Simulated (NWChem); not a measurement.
Species: CH₇GaO; SMILES of its parts CO.[GaH3]

```xyz
10

Ga    -0.0419    -0.9001    -0.0047
H     -0.7660    -0.9620    -1.4099
H      1.4189    -1.4925     0.1672
H     -0.9433    -0.7564     1.2994
C     -0.4156     2.1870     0.0129
O      0.6075     1.1762    -0.0846
H     -0.9750     2.0932     0.9493
H     -1.0853     2.0189    -0.8306
H      0.0358     3.1806    -0.0685
H      1.2459     1.2889     0.6386
```
Atoms are numbered in this order, from 1.

Results from NWChem. Medium grid unless said otherwise, to which SCAN and Minnesota functionals are sensitive. Geometry: optimised at B3LYP/6-31G* (spherical d). Hybrids' shares of exact exchange are those that their runs print; pure functionals count as 0. The functionals differ in more than this share.

```csv
row,share of exact exchange,orbital gap (eV)
PBE/def2-SVP,0.00,5.41
OLYP/def2-SVP,0.00,5.44
B3LYP/def2-SVP,0.20,7.08
MPW1K/def2-SVP,0.43,9.13
BHandHLYP/def2-SVP,0.50,9.56
M05-2X/def2-SVP,0.56,withheld
```

Question: Fit a straight line of the last column on the one before it, predict the withheld value, and compare with the run.

Answer: 
1. Means of the 5 shown rows: x = 0.226, y = 7.324. Slope Σ(x − x̄)(y − ȳ)/Σ(x − x̄)² = 1.846/0.2195 = 8.408; intercept 5.424.
2. The shown rows scatter about the line by 0.053 (root mean square); the largest residual is +0.09, at MPW1K/def2-SVP.
3. At x = 0.56 (M05-2X/def2-SVP; beyond the shown range) the line gives 10.13.
4. The run gives 9.68, -0.45 from the line, 8.5 times the scatter.
